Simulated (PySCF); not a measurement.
Relativity neglected, no solvent, a single conformation, fast rotation and ring inversion assumed for equivalent nuclei. Shielding tensors at PBE0/pcSseg-1 (GIAO); GFN2-xTB geometry; PySCF 2.14.

Scale: TMS for 1H and 13C (reference shieldings calculated alike). Shifts are as computed. Against solution values, carbons near 30 ppm lie about +3 ppm off and those near 130 ppm about +5 ppm; carbons on Cl a further +6 ppm. Of 1309 compounds with measured shifts, 239 miss one by over three times the rms of a fit or turn the order of signals round; such compounds aren't used in these exercises. Carbons bonded to Cl come out too deshielded. OH and NH positions are gas-phase values without hydrogen bonding to other molecules.

Task: Order these molecules by the shift of their most deshielded carbon-bound hydrogen, lowest δ first.
A. C=C[C@@H]1OC(=O)O[C@H]1O[SiH3]
B. CO[C@@H]1C=C(Cl)[SiH2]O1
C. CO/C=C(/OC=O)C(=O)[SiH3]
D. C[C@@H]1[C@H](N)C[C@H]1F

Result: D (4.76 ppm, hydrogen on an sp3 CH bonded to F), A (6.14 ppm, hydrogen on an alkene CH), B (6.81 ppm, hydrogen on an alkene CH), C (8.44 ppm, hydrogen on an alkene carbon bearing oxygen).

Task: Order these molecules by the shift of their most shielded carbon-bound hydrogen, lowest δ first.
A. C=C[C@@H]1OC(=O)O[C@H]1O[SiH3]
B. C[C@@H]1[C@H](N)C[C@H]1F
C. CO[C@@H]1C=C(Cl)[SiH2]O1

Result: B (1.15 ppm, hydrogen on a methyl carbon), C (3.71 ppm, hydrogen on a methyl carbon bonded to O), A (4.84 ppm, hydrogen on an allylic sp3 CH bonded to O).

Task: How many 13C and 1H signals does each give (equivalence by symmetry and fast rotation, but not about amide C–N or C=N bonds)? `CO/C=C(/OC=O)C(=O)[SiH3]`, `C=C[C@@H]1OC(=O)O[C@H]1O[SiH3]`, `C[C@@H]1[C@H](N)C[C@H]1F`, `CO[C@@H]1C=C(Cl)[SiH2]O1`

Result: CO/C=C(/OC=O)C(=O)[SiH3]: 5 C, 4 H; C=C[C@@H]1OC(=O)O[C@H]1O[SiH3]: 5 C, 6 H; C[C@@H]1[C@H](N)C[C@H]1F: 5 C, 7 H; CO[C@@H]1C=C(Cl)[SiH2]O1: 4 C, 5 H.

Cost: 4 timed runs behind this (PBE0/pcSseg-1 NMR shielding; inputs of 15 to 18 atoms) took 30 to 51 s of wall time each, on one thread of Arm Neoverse V1 or Arm Neoverse V2 (where recorded). Some hosts were shared with other jobs, which can slow a run.
